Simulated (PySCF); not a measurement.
Compound: CH6BO2P.
Numbering: `[CH3:1][O:2][B:3]([OH:4])[PH2:5]` (hydrogens: H6, H7, H8 on C1; H9 on O4; H10, H11 on P5)

Level of theory: PBE0-D3(BJ)/def2-SVP geometry optimisation, gas phase in PySCF.

Problem. What internal coordinates does the optimisation give?

Solution. 
| bond | length (Å) | order |
| --- | --- | --- |
| C1–O2 | 1.402 | single |
| O2–B3 | 1.360 | single |
| B3–O4 | 1.356 | single |
| B3–P5 | 1.944 | single |
| C1–H6, C1–H7, C1–H8 | 1.102 | single |
| O4–H9 | 0.966 | single |
| P5–H10, P5–H11 | 1.426 | single |

Bonds in one row agree within 0.01 Å and their mean is given. Orders are formal, as drawn. A selection of angles:
| angle | degrees |
| --- | --- |
| O2–C1–H6 | 111.9 |
| O2–C1–H7 | 108.5 |
| H6–C1–H7 | 108.3 |
| H6–C1–H8 | 108.5 |
| C1–O2–B3 | 123.6 |
| O2–B3–O4 | 118.3 |
| O2–B3–P5 | 123.1 |
| O4–B3–P5 | 118.5 |
| B3–O4–H9 | 111.0 |
| B3–P5–H10 | 96.2 |
| H10–P5–H11 | 95.3 |

Dihedral angles: C1–O2–B3–O4 179° (antiperiplanar); H9–O4–B3–O2 -1° (synperiplanar). The mirror-image conformer, all signs reversed, is as good.

B3 (three-coordinate boron) is planar (angles 123.1°, 118.5° and 118.3°, sum 359.8°, 0.04 Å off the plane of its three neighbours). The 5 heavy atoms lie in one plane (0.014 Å rms). P5 (three-coordinate phosphorus) is pyramidal (angles 96.2°, 95.8° and 95.3°, sum 287.2°, 0.80 Å off the plane of its three neighbours). O4 (boron-bound oxygen) is bent (angle 111.0°). Of the pairs four or more bonds apart, P5···H6 is among the closest relative to their van der Waals radii: 2.87 Å, 96 % of the sum of Bondi's values.

No PBE0-D3(BJ)/def2-SVP frequencies stand behind this structure, so it isn't proved a minimum. The numbers are those of one conformer (C1–O2–B3–O4 179°, O2–B3–O4–H -1°, O2–B3–P5–H -57° and -153°).

Cost: the PBE0-D3(BJ)/def2-SVP geometry optimisation behind this (11 atoms in its input) took 55 s of wall time on one thread of Arm Neoverse V1, with a peak memory of 0.43 GiB. The host was shared with other jobs.
